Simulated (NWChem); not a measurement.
```csv
,SMILES,formula,geometry optimised at
A,C=[SiH2],CH4Si,PBE0-D3(BJ)/def2-TZVP
B,[Br][Ga]([Br])[Br],GaBr3,PBE-D3(BJ)/def2-SVP
C,C#C[Si](F)(F)F,C2HF3Si,PBE0/def2-SVP
D,[F][Sr][F],SrF2,PBE0/def2-SVP
```

### Question
Rank by vertical ionisation energy (ΔSCF), lowest first, as NWChem gives it at PBE/def2-SVP; def2 core potentials past Kr.

### Answer
A (8.93 eV), B (9.96 eV), D (10.18 eV), C (11.66 eV)
